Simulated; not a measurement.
The gradient vanishes at this geometry of VF5 (point group D5h).

```xyz
6

V     -0.0001     0.0000     0.0000
F      1.8041     0.0000     0.0000
F      0.5575     1.7158     0.0000
F     -1.4596     1.0604     0.0000
F     -1.4596    -1.0604     0.0000
F      0.5575    -1.7158     0.0000
```
Charge 0, spin multiplicity 1.

Minimum or saddle, according to B3LYP (VWN5)-D3(BJ)/def2-TZVP, restricted as run?

Saddle of order 2, 272i, 272i cm⁻¹. Modes (cm⁻¹): 272i, 272i, 226, 433, 433, 451 (the lowest ones). The lowest imaginary mode moves mainly F4, F5, F6, F3. Stepping along it and relaxing lowers the energy by 124.7 kcal/mol: the bonds are kept, in a shape that is trigonal bipyramidal (that point against this one: F–V 1.71/1.75 against 1.80 Å; sorted bond angles differing by up to 54°), and the point group is then D3h (minimum). The finite-difference Hessian keeps the D3 coordination weights fixed.
